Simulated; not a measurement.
Relaxation of BBr3 (intended: SMILES BrB(Br)Br; every atom displaced at random, sigma 0.10 A). Method: PBE/def2-TZVP, restricted.

Input:
```yaml
crystal:
  periodic: [false, false, false]
  atoms:
    - { symbol: B, position_ang: [-0.165, -0.1536, -0.0139] }
    - { symbol: Br, position_ang: [-1.5406, -1.0051, -0.1438] }
    - { symbol: Br, position_ang: [-0.027, 1.6516, -0.8716] }
    - { symbol: Br, position_ang: [1.7326, -0.4929, 1.0293] }
basis:
  gaussian: { orbitals: def2-TZVP }
hamiltonian:
  xc: pbe
magnetization:
  spin_polarized: false
relax:
  f_tol: 0.004
  max_steps: 150
  escape_saddle: false
```

Output:

```
[...]
integrals: 0.12 GiB planned
1297 factors; their error is unknown
mean field: 0.70 GiB planned
mean field evaluation 1: about -210781.8602 eV, gradient 3.2e1 eV
mean field evaluation 2: about -210775.7504 eV, gradient 5.5e1 eV
mean field evaluation 4: about -210784.0832 eV, gradient 5.4e0 eV
mean field evaluation 8: about -210784.1591 eV, gradient 1.0e-1 eV
mean field evaluation 16: about -210784.0923 eV, gradient 1.2e-4 eV
mean field -210784.09228272 eV, -7746.1725168005 hartree, gradient 4.6e-5 eV, S^2 0.000000; 0 other end points of the search recorded, 0 dependent functions left out
the calculation of the forces begins
reference -210784.09231579 eV, -7746.1725180158 hartree; 55, 55 occupied and 120, 120 virtual orbitals, 1297 factors
relax step   1: F+E_penalty+E_count = -210784.09228272 eV  Δ(F+E_penalty+E_count) = +0.000e0 eV  max|allowed force component| = 9.708e0 eV/Å  Δτ_max = 0.0000 Å  (27 SCF iters, accepted)
these checks for a lower state are left out or cut short: starts, cluster_reference, orbital_swaps, neighbouring_geometries, increment
integrals: 0.12 GiB planned
1297 factors; their error is unknown
mean field: 0.70 GiB planned
mean field -210785.41083571 eV, -7746.2209727294 hartree, gradient 1.3e-5 eV, S^2 0.000000; 0 other end points of the search recorded, 0 dependent functions left out
the calculation of the forces begins
reference -210785.41086884 eV, -7746.2209739469 hartree; 55, 55 occupied and 120, 120 virtual orbitals, 1297 factors
relax step   2: F+E_penalty+E_count = -210785.41083571 eV  Δ(F+E_penalty+E_count) = -1.319e0 eV  max|allowed force component| = 3.735e0 eV/Å  Δτ_max = 0.1994 Å  (34 SCF iters, accepted)
these checks for a lower state are left out or cut short: starts, cluster_reference, orbital_swaps, neighbouring_geometries, increment
integrals: 0.12 GiB planned
1297 factors; their error is unknown
mean field: 0.70 GiB planned
mean field evaluation 32: about -210785.7155 eV, gradient 1.3e-3 eV
mean field -210785.71549382 eV, -7746.2321687084 hartree, gradient 1.3e-5 eV, S^2 0.000000; 0 other end points of the search recorded, 0 dependent functions left out
the calculation of the forces begins
reference -210785.71552713 eV, -7746.2321699324 hartree; 55, 55 occupied and 120, 120 virtual orbitals, 1297 factors
relax step   3: F+E_penalty+E_count = -210785.71549382 eV  Δ(F+E_penalty+E_count) = -3.047e-1 eV  max|allowed force component| = 1.632e-1 eV/Å  Δτ_max = 0.0910 Å  (35 SCF iters, accepted)
these checks for a lower state are left out or cut short: starts, cluster_reference, orbital_swaps, neighbouring_geometries, increment
integrals: 0.12 GiB planned
1297 factors; their error is unknown
mean field: 0.70 GiB planned
mean field -210785.71516231 eV, -7746.2321565255 hartree, gradient 2.6e-5 eV, S^2 0.000000; 0 other end points of the search recorded, 0 dependent functions left out
the calculation of the forces begins
reference -210785.71519549 eV, -7746.2321577450 hartree; 55, 55 occupied and 120, 120 virtual orbitals, 1297 factors
relax step   4: F+E_penalty+E_count = -210785.71516231 eV  Δ(F+E_penalty+E_count) = +3.315e-4 eV  max|allowed force component| = 1.935e-1 eV/Å  Δτ_max = 0.0212 Å  (28 SCF iters, rejected (line search))
these checks for a lower state are left out or cut short: starts, cluster_reference, orbital_swaps, neighbouring_geometries, increment
integrals: 0.12 GiB planned
1297 factors; their error is unknown
mean field: 0.70 GiB planned
mean field -210785.71825570 eV, -7746.2322702055 hartree, gradient 1.2e-5 eV, S^2 0.000000; 0 other end points of the search recorded, 0 dependent functions left out
the calculation of the forces begins
reference -210785.71828895 eV, -7746.2322714274 hartree; 55, 55 occupied and 120, 120 virtual orbitals, 1297 factors
relax step   5: F+E_penalty+E_count = -210785.71825570 eV  Δ(F+E_penalty+E_count) = -2.762e-3 eV  max|allowed force component| = 1.843e-3 eV/Å  Δτ_max = 0.0104 Å  (29 SCF iters, accepted)
integrals: 0.12 GiB planned
1297 factors; their error is unknown
mean field: 0.70 GiB planned
mean field evaluation 64: about -210785.7183 eV, gradient 7.1e-5 eV
mean field -210785.71825570 eV, -7746.2322702055 hartree, gradient 2.1e-5 eV, S^2 0.000000; 1 other end points of the search recorded, 0 dependent functions left out
the calculation of the forces begins
reference -210785.71828895 eV, -7746.2322714274 hartree; 55, 55 occupied and 120, 120 virtual orbitals, 1297 factors
Total energy: -210785.71828895 eV, -7746.2322714274 hartree
Atom 0 at    -0.000161     0.000072     0.000244 Å, force     0.001262    -0.000197    -0.001843 eV/Å
Atom 1 at    -1.529019    -1.141678    -0.078521 Å, force     0.000848     0.001042     0.000664 eV/Å
Atom 2 at    -0.021527     1.687750    -0.893423 Å, force    -0.000636    -0.001061     0.001109 eV/Å
Atom 3 at     1.550706    -0.546144     0.971700 Å, force    -0.001474     0.000215     0.000070 eV/Å
Dipole moment:    -0.000043    -0.000053     0.000015 e Å
```

Vibrations at the relaxed geometry, end of the output:

```
these checks for a lower state are left out or cut short: stability, starts, cluster_reference, orbital_swaps, neighbouring_geometries, increment
integrals: 0.12 GiB planned
1297 factors; their error is unknown
mean field: 0.70 GiB planned
mean field -210785.71823831 eV, -7746.2322695665 hartree, gradient 2.9e-6 eV, S^2 0.000000; 0 other end points of the search recorded, 0 dependent functions left out
the calculation of the forces begins
reference -210785.71827176 eV, -7746.2322707956 hartree; 55, 55 occupied and 120, 120 virtual orbitals, 1297 factors
Total energy: -210785.71828831 eV, -7746.2322714040 hartree
Atom 0 at    -0.000161     0.000072     0.000244 Å, force     0.001290    -0.000134    -0.001862 eV/Å
Atom 1 at    -1.529019    -1.141678    -0.078521 Å, force     0.000843     0.001067     0.000649 eV/Å
Atom 2 at    -0.021527     1.687750    -0.893423 Å, force    -0.000717    -0.001067     0.001076 eV/Å
Atom 3 at     1.550706    -0.546144     0.971700 Å, force    -0.001417     0.000134     0.000137 eV/Å
Dipole moment:    -0.000043    -0.000053     0.000016 e Å
Vibrations: 146.00 146.03 272.93 373.98 802.17 802.23 cm⁻¹, zero-point energy 0.157667 eV
```

Outcome: the intended bonds are there; minimum. Bonds are judged by distance (1.2 times the sum of covalent radii, 1.32 for bridging hydrogen, 1.5 where pieces are held stiffly; atoms across a flat four-ring of two O, N, S or halogen bridges, and doubly bridged s-block atoms, are not joined).
